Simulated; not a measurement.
CH3AlF2Si, SMILES `F[CH]1[SiH2][Al]1[F]`. The species carries charge 0 and has multiplicity 1.

| atom | x (Å) | y (Å) | z (Å) |
| --- | --- | --- | --- |
| F1 | -0.3674 | 2.0159 | -0.7437 |
| C2 | 0.0995 | 0.7476 | -0.5339 |
| Si3 | 0.1150 | -0.1711 | 1.1622 |
| Al4 | -0.2551 | -1.1157 | -0.9572 |
| F5 | -0.7186 | -2.1881 | -2.1117 |
| H6 | 1.1780 | 0.7037 | -0.8201 |
| H7 | 1.1684 | 0.0919 | 2.1833 |
| H8 | -1.2199 | -0.0842 | 1.8212 |

**Question.** What are the harmonic wavenumbers in cm⁻¹ at PBE0-D4/def2-TZVP (finite differences of forces, unscaled)? (Best estimate.)

**Answer.** Computed: 110, 147, 236, 270, 355, 391, 470, 575, 635, 690, 865, 886, 935, 1140, 1292, 2188, 2205, 2861.

**Question.** Is this a minimum?

**Answer.** Yes, all 18 modes are real.

**Question.** Give the ideal-gas thermochemistry at 298.15 K and 1 bar (rigid rotor, harmonic oscillator; point group C1, symmetry number 1).

**Answer.** Zero-point energy 97.2 kJ/mol; H(298) − E = 117.3 kJ/mol; entropy 341.5 J/(mol·K), of which translation 167.3, rotation 115.7, vibration 58.6; G(298) − E = 15.5 kJ/mol.

**Question.** And at 400, 500, 600, 800 and 1000 K?

**Answer.** 
```
T (K)  H − E (kJ/mol)  S (J/mol/K)  G − E (kJ/mol)
  400           128.6        374.0           -21.0
  500           141.0        401.7           -59.8
  600           154.4        426.1          -101.2
  800           183.4        467.6          -190.7
 1000           214.3        502.1          -287.8
```

Wall-clock times of runs on this molecule (8 atoms): PBE0-D4/def2-TZVP relaxation, 34 s; PBE0-D4/def2-TZVP vibrational analysis, 2.1 min. They ran on 2 threads of Arm Neoverse V2. The hosts were shared, and the program was a development build.
